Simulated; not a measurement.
`COC(=O)C(F)(F)F` → `CO[C]=O`• + `F[C](F)F`• at 700 K and 1 bar (homolysis of the C–C bond).

Isolated molecules relaxed with PBE0-D4/def2-TZVP; ΔE leaves out vibrations. CCSD(T)/CBS adds triple-zeta CCSD(T) − MP2 to the extrapolated MP2 energy (def2 sets, frozen cores). Open shells (•) are unrestricted, without spin–orbit coupling. One conformer a species, not always the lowest.

```
          species  CCSD(T)/CBS energy (Eh)  H − E (kJ/mol)  S (J/(mol·K))
`COC(=O)C(F)(F)F`               -565.67592           262.6          502.6
       `CO[C]=O`•               -228.17792           178.4          360.4
      `F[C](F)F`•               -337.34656            68.7          315.8
```

H − E and S are ideal-gas, rigid-rotor, harmonic terms from PBE0-D4/def2-TZVP, for one conformer and one mirror image of each species, with the whole ground term of open shells counted as degenerate. 1 Eh = 2625.50 kJ/mol, R = 8.31446 J/(mol·K).

By hand: ΔE, ΔH, ΔS and ΔG.

ΔE = (-228.17792) + (-337.34656) − (-565.67592) = 0.15144 Eh = 397.6 kJ/mol. Δ(H − E) = 178.4 + 68.7 − 262.6 = -15.5, so ΔH = 382.1 kJ/mol. ΔS = 360.4 + 315.8 − 502.6 = 173.6 J/(mol·K). ΔG = 382.1 − 700 × (173.6)/1000 = 260.6 kJ/mol.

By hand: the equilibrium constant, and the temperature at which ΔG would vanish if ΔH and ΔS stayed fixed.

log₁₀ K = −ΔG/(RT ln 10) = -19.4. ΔG = 0 at ΔH/ΔS = 2201 K.

The number of gas molecules changes by +1, which sets the sign of ΔS. A doubt of 5 kJ/mol in ΔE shifts log₁₀ K by 0.4 here. Other conformers and mirror images would add mixing entropy, several J/(mol·K) or more a flexible species. Modes under 60 cm⁻¹, often nearly free rotors, make the harmonic entropy too high. These are equilibria of isolated gas molecules and say nothing of rates. Largest T1 diagnostic: 0.020 (customary marks: 0.02 for closed shells, 0.045 for open ones).

Wall times of runs on species here (4 to 11 atoms): PBE0-D4/def2-TZVP relaxation (3 runs), 10 to 53 s each on 2 threads, plus one NVIDIA H100 GPU for one of the runs; PBE0-D4/def2-TZVP vibrational analysis (3 runs), 20 s to 2.5 min each on 2 threads, plus one NVIDIA H100 GPU for one of the runs. The processor was AMD EPYC 7R13 (where recorded). Some hosts and some GPUs were shared, and the program was a development build.
